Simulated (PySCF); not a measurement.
Input of a run (PBE0-D3(BJ)/def2-SVP geometry optimisation, gas phase (PySCF 2.14.0)), started from GFN2-xTB:
```
{"job": {"xc": "PBE0", "basis": "def2-SVP", "d3": "d3bj", "grid": 1, "shake": 0.01, "kind": "geom"}, "charge": 0, "multiplicity": 1}
C      1.700450     0.216080     0.321040
O      0.476760     0.923230     0.045930
B     -0.756240     0.354080    -0.027700
O     -1.774930     1.142400    -0.241280
P     -1.111490    -1.532160     0.244150
H      1.501710    -0.827550     0.440480
H      2.123980     0.642880     1.234320
H      2.386870     0.410430    -0.517870
H     -1.632030     2.084750    -0.299500
H     -0.508160    -1.960670    -0.903740
H     -2.368800    -1.479300    -0.311480
```

Output (energies in Eh, forces in Eh/bohr):
```
step   0  E = -557.81622829  max force = 0.049411
step   1  E = -557.82290868  max force = 0.013661
step   2  E = -557.82392103  max force = 0.006321
step   3  E = -557.82400035  max force = 0.004960
step   4  E = -557.82422025  max force = 0.001262
step   5  E = -557.82427886  max force = 0.000826
step   6  E = -557.82437380  max force = 0.001586
step   7  E = -557.82443131  max force = 0.000993
step   8  E = -557.82449599  max force = 0.000686
step   9  E = -557.82456371  max force = 0.001246
step  10  E = -557.82468342  max force = 0.003591
step  11  E = -557.82475502  max force = 0.004290
step  12  E = -557.82497281  max force = 0.002537
step  13  E = -557.82511487  max force = 0.001253
step  14  E = -557.82512112  max force = 0.000798
step  15  E = -557.82512570  max force = 0.000143
optimisation converged
```

Question: Summarise the run.

Answer: The energy falls by 0.242 eV over 16 energy and gradient evaluations, the largest force component goes from 0.0494 to 1.4e-04 Eh/bohr, and the atoms move by 0.392 Å rms after alignment. The bond that changes most is P5–H10 (three-coordinate phosphorus to P–H hydrogen), which lengthens by 0.062 Å. Bonds longer at the end by more than 0.005 Å: 6 of 10; shorter: 1. Among the angles that change most is B3–O4–H9, from 119.3° to 111.0°. Among the dihedrals that turn most is H8–C1–O2–B3, from 123° to 79°. The energy never rose by more than 1e-6 Eh on the way. The first step brought 75 % of the lowering.

Question: What are the final bond lengths?

Answer: C1–O2 1.402 Å, O2–B3 1.360 Å, B3–O4 1.356 Å, B3–P5 1.944 Å, C1–H6 1.104 Å, C1–H7 1.099 Å, C1–H8 1.103 Å, O4–H9 0.966 Å, P5–H10 1.428 Å, P5–H11 1.423 Å. Numbering counts from 1 in the input's order; the species is `COB(O)P`.

The run used 104 basis functions and 106 SCF cycles in all.

Whether it is a minimum is left open (no frequencies). One conformer, not necessarily the lowest.

Time and hardware: the PBE0-D3(BJ)/def2-SVP geometry optimisation behind this (11 atoms in its input) needed 55 s of wall time on one thread of Arm Neoverse V1, with a peak memory of 0.43 GiB. The host was shared with other jobs, which can slow a run.
